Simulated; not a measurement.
The numbers below are computed, except where a source is named.
All-electron atom: the mendelevium ion Md+ in [Rn] 5f13 7p1 (not the ground configuration).

Code: a radial shooting solver on a logarithmic mesh with Libxc functionals. Model: scalar-relativistic Kohn-Sham, LDA (Slater exchange, Perdew-Wang correlation), spin-polarised, spherical densities, finite nucleus; open shells are filled with parallel spins first (spin-orbit coupling, left out, can overturn this in heavy ions); Fermi nuclear charge, rms radius 5.89 fm (estimated from 0.836 A^(1/3) + 0.57 fm).

Energy parts (eV):
part                       energy
total                  -968480.36
kinetic                1189462.17
electron-nucleus      -2498282.81
Hartree                 355140.13
exchange-correlation    -14799.85

Orbitals (lengths in bohr, moments of r in powers of bohr; r(max) is where P^2 peaks):
| orbital | occ. | eigenvalue (eV) | <r> | <r^2> | r(max) | <1/r> |
|---|---|---|---|---|---|---|
| 1s up | 1 | -146113.6 | 0.01181 | 0.0001990 | 0.006782 | 146.6 |
| 1s down | 1 | -146113.6 | 0.01181 | 0.0001990 | 0.006782 | 146.6 |
| 2s up | 1 | -28359.02 | 0.04953 | 0.002934 | 0.04157 | 34.63 |
| 2s down | 1 | -28359.01 | 0.04953 | 0.002934 | 0.04157 | 34.63 |
| 2p up | 3 | -22701.19 | 0.04752 | 0.002775 | 0.03660 | 27.26 |
| 2p down | 3 | -22701.18 | 0.04752 | 0.002775 | 0.03660 | 27.26 |
| 3s up | 1 | -7371.613 | 0.1282 | 0.01885 | 0.1185 | 12.63 |
| 3s down | 1 | -7371.468 | 0.1282 | 0.01885 | 0.1185 | 12.63 |
| 3p up | 3 | -5833.763 | 0.1346 | 0.02107 | 0.1237 | 10.60 |
| 3p down | 3 | -5833.610 | 0.1346 | 0.02107 | 0.1237 | 10.60 |
| 3d up | 5 | -4685.213 | 0.1231 | 0.01770 | 0.1016 | 9.712 |
| 3d down | 5 | -4685.087 | 0.1231 | 0.01770 | 0.1016 | 9.712 |
| 4s up | 1 | -1979.438 | 0.2750 | 0.08532 | 0.2628 | 5.541 |
| 4s down | 1 | -1979.329 | 0.2750 | 0.08532 | 0.2628 | 5.541 |
| 4p up | 3 | -1479.013 | 0.3005 | 0.1025 | 0.2856 | 4.737 |
| 4p down | 3 | -1478.911 | 0.3005 | 0.1025 | 0.2856 | 4.737 |
| 4d up | 5 | -1041.690 | 0.3104 | 0.1107 | 0.2880 | 4.271 |
| 4d down | 5 | -1041.578 | 0.3104 | 0.1107 | 0.2880 | 4.271 |
| 4f up | 7 | -601.9106 | 0.2996 | 0.1041 | 0.2456 | 3.932 |
| 4f down | 7 | -601.7578 | 0.2996 | 0.1041 | 0.2456 | 3.933 |
| 5s up | 1 | -462.8526 | 0.5557 | 0.3453 | 0.5329 | 2.577 |
| 5s down | 1 | -462.4177 | 0.5556 | 0.3451 | 0.5328 | 2.577 |
| 5p up | 3 | -301.2486 | 0.6319 | 0.4483 | 0.5980 | 2.180 |
| 5p down | 3 | -300.7202 | 0.6317 | 0.4480 | 0.5979 | 2.181 |
| 5d up | 5 | -150.6412 | 0.7294 | 0.6045 | 0.6661 | 1.831 |
| 5d down | 5 | -150.0506 | 0.7293 | 0.6043 | 0.6659 | 1.831 |
| 5f up | 7 | -14.6647 | 1.080 | 1.449 | 0.8050 | 1.249 |
| 5f down | 6 | -14.1017 | 1.083 | 1.457 | 0.8049 | 1.247 |
| 6s up | 1 | -71.1308 | 1.228 | 1.686 | 1.117 | 1.083 |
| 6s down | 1 | -70.6216 | 1.229 | 1.690 | 1.117 | 1.082 |
| 6p up | 3 | -34.5359 | 1.577 | 2.809 | 1.372 | 0.8197 |
| 6p down | 3 | -34.1543 | 1.578 | 2.814 | 1.374 | 0.8182 |
| 7p up | 1 | -6.4692 | 4.690 | 24.59 | 4.156 | 0.2619 |
| 7p down | 0 | -5.7706 | 4.792 | 25.85 | 4.170 | 0.2578 |

The highest occupied level is 7p up at -6.469 eV. Spin moment in Bohr magnetons: 2. Summed over all electrons, <r^2> = 76.86 bohr^2, which gives a Langevin (diamagnetic) susceptibility term of -60.9 x 10^-6 cm^3/mol.

The run behind this took 0.31 s of wall time on one thread (processor not recorded).
